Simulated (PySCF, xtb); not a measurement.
pyrazole (C3H4N2), SMILES c1cn[nH]c1.

xtb with GFN2-xTB at its own geometry gives an orbital gap of 4.85 eV and a dipole moment of 2.30 D.

Geometry: B3LYP-D3(BJ)/def2-SVP.

Question: What does PBE/def2-TZVP (PySCF) give? (The exact figures need the calculation; the answer reports its results.)

Answer: gap 5.53 eV (levels -6.12 and -0.59 eV), dipole 2.23 D.
